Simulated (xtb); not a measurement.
The aim was a calculation of C4H7, charge +1, singlet, at a GFN2-xTB geometry (a state made from the parent by changing its charge) with xtb 6.7.1 with GFN2-xTB.

xtb was given this input:
```
$ xtb mol.xyz --gfn 2 --json

# file mol.xyz
11

C     -0.35806310     1.28673292    -0.48156512
C      0.03663746     0.04105626    -0.01463764
C      1.40039509    -0.20939341     0.03557924
C     -0.95295165    -0.98253007     0.41091022
H     -1.40587553     1.55645384    -0.54321955
H      0.35990748     2.03330127    -0.79657886
H      1.78267455    -1.15788271     0.39497854
H      2.12981515     0.52745213    -0.27606699
H     -1.89859786    -0.53107179     0.69665079
H     -1.14874285    -1.66645226    -0.41638385
H     -0.57528782    -1.57699481     1.23889987

# file .CHRG
2
```

It wrote (shortened):

```
   ID    Z sym.   atoms
    1    6 C      1-4
    2    1 H      5-11

           -------------------------------------------------
          |                Calculation Setup                |
           -------------------------------------------------

           -------------------------------------------------
          |                 G F N 2 - x T B                 |
           -------------------------------------------------

          ...................................................
          :                      SETUP                      :
          :.................................................:
          :  # basis functions                  23          :
          :  # atomic orbitals                  23          :
          :  # shells                           15          :
          :  # electrons                        21          :
          :  max. iterations                   250          :
          :  Hamiltonian                  GFN2-xTB          :
          :  restarted?                      false          :
          :  GBSA solvation                  false          :
          :  PC potential                    false          :
          :  electronic temp.          300.0000000     K    :
          :  accuracy                    1.0000000          :
          :  -> integral cutoff          0.2500000E+02      :
          :  -> integral neglect         0.1000000E-07      :
          :  -> SCF convergence          0.1000000E-05 Eh   :
          :  -> wf. convergence          0.1000000E-03 e    :
          :  Broyden damping             0.4000000          :
          :  net charge                          2          :
          :  unpaired electrons                  0          :
          ...................................................

 iter      E             dE          RMSdq      gap      omega  full diag
   1    -10.9808710 -0.109809E+02  0.722E+00    2.27       0.0  T
   2    -10.9935227 -0.126517E-01  0.394E+00    1.20       1.0  T
   3    -10.8728705  0.120652E+00  0.327E+00    2.35       1.0  T
   4    -11.0097101 -0.136840E+00  0.136E+00    1.60       1.0  T
   5    -11.0144182 -0.470811E-02  0.661E-01    1.74       1.0  T
   6    -11.0143109  0.107302E-03  0.450E-01    1.73       1.0  T
   7    -11.0146577 -0.346807E-03  0.355E-01    1.77       1.0  T
   8    -11.0148765 -0.218841E-03  0.177E-01    1.81       1.0  T
   9    -11.0148975 -0.210104E-04  0.924E-02    1.82       1.0  T
[...]
         :: total energy             -10.806381255907 Eh    ::
[...]
     7   1 H        0.925     0.244     0.901     1.484
     8   1 H        0.925     0.250     0.879     1.466
     9   1 H        0.925     0.248     0.884     1.470
    10   1 H        0.924     0.347     0.585     1.196
    11   1 H        0.925     0.269     0.806     1.404

 Mol. C6AA /au·bohr⁶  :        698.619939
 Mol. C8AA /au·bohr⁸  :      16910.133521
 Mol. α(0) /au        :         41.872300

Wiberg/Mayer (AO) data.
largest (>0.10) Wiberg bond orders for each atom

 ---------------------------------------------------------------------------
     #   Z sym  total        # sym  WBO       # sym  WBO       # sym  WBO
 ---------------------------------------------------------------------------
     1   6 C    3.501 --     2 C    1.340     5 H    0.922     6 H    0.915
                             3 C    0.202
     2   6 C    3.954 --     3 C    1.343     1 C    1.340     4 C    1.184
     3   6 C    3.504 --     2 C    1.343     7 H    0.923     8 H    0.915
                             1 C    0.202
     4   6 C    3.715 --     2 C    1.184     9 H    0.863    11 H    0.823
                            10 H    0.685
     5   1 H    0.940 --     1 C    0.922
     6   1 H    0.934 --     1 C    0.915
     7   1 H    0.940 --     3 C    0.923
     8   1 H    0.934 --     3 C    0.915
     9   1 H    0.910 --     4 C    0.863
    10   1 H    0.833 --     4 C    0.685
    11   1 H    0.898 --     4 C    0.823
 ---------------------------------------------------------------------------

Topologies differ in total number of bonds
Writing topology from bond orders to xtbtopo.mol

molecular dipole:
                 x           y           z       tot (Debye)
 q only:       -0.238      -0.381      -0.044
   full:       -0.207      -0.358      -0.048       1.058
molecular quadrupole (traceless):
                xx          xy          yy          xz          yz          zz
 q only:        5.696       2.257       4.779      -0.817      -6.058     -10.475
  q+dip:        6.354       2.354       5.211      -0.938      -6.768     -11.565
   full:        4.824       2.340       4.288      -0.757      -5.209      -9.112

           -------------------------------------------------
          | TOTAL ENERGY              -10.806381255907 Eh   |
          | GRADIENT NORM               0.065598141737 Eh/α |
          | HOMO-LUMO GAP               1.841353964681 eV   |
           -------------------------------------------------

normal termination of xtb
```

Q: Why isn't this the intended calculation, and what should change?

A: A .CHRG file left from another job sets the charge, as no --chrg was typed. The run ends without an error, but with the wrong result: -10.80638 Eh against -11.57739 Eh for the correct input (483.8 kcal/mol). Signs: gap 1.84 eV in place of 1.12 eV; gradient norm 0.066 Eh/bohr in place of 0.000 Eh/bohr. Mend: delete the file or type --chrg.
```diff
-$ xtb mol.xyz --gfn 2 --json
+$ xtb mol.xyz --gfn 2 --chrg 1 --uhf 0 --json
-# file .CHRG
-2
-
```
